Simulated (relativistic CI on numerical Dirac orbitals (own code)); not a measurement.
Radial parameters of No L

These numbers are calculated, not measured: Dirac-Coulomb-Breit CI, orbitals from a KLI potential per configuration, a model potential for QED, unscaled Slater integrals (own radial code, finite nucleus).

Slater integrals F^k, G^k are unscaled and averaged over j, outside the closed core [Ar] 3d10 4p6 4d10; ζ comes from projecting the Hamiltonian with its Breit term on Σ l·s of the shell.

- 4s2 4f7: F^2(4f,4f) = 400140, F^4(4f,4f) = 262230, F^6(4f,4f) = 192240, ζ(4f) = 56899 cm⁻¹; <r>(4f) = 0.2654, <r^2>(4f) = 0.08008 (bohr units).
- 4s2 4f6 5s: F^2(4f,4f) = 402530, F^4(4f,4f) = 263890, F^6(4f,4f) = 193490, ζ(4f) = 57686, G^3(4f,5s) = 54037 cm⁻¹; <r>(4f) = 0.264, <r^2>(4f) = 0.07925, <r>(5s) = 0.4685, <r^2>(5s) = 0.2454 (bohr units).
- 4s2 4f5 5s2: F^2(4f,4f) = 405050, F^4(4f,4f) = 265650, F^6(4f,4f) = 194810, ζ(4f) = 58478 cm⁻¹; <r>(4f) = 0.2626, <r^2>(4f) = 0.07838 (bohr units).

Averages of the first 6 configurations, taken without configuration mixing, which lowers the lowest level and can move excited configurations by several eV; other configurations of the list can lie among them:

```
Configuration  Parity  States  Average energy above the lowest level (eV)
      4s2 4f7     odd    3432                                        87.7
   4s2 4f6 5s    even    6006                                       549.7
  4s2 4f5 5s2     odd    2002                                      1028.8
       4s 4f8    even    6006                                      1560.1
          4f9     odd    2002                                      3036.7
      4f7 5s2     odd    3432                                      3980.4
```

The run behind this took 1 s (wall time) on one thread (processor not recorded).
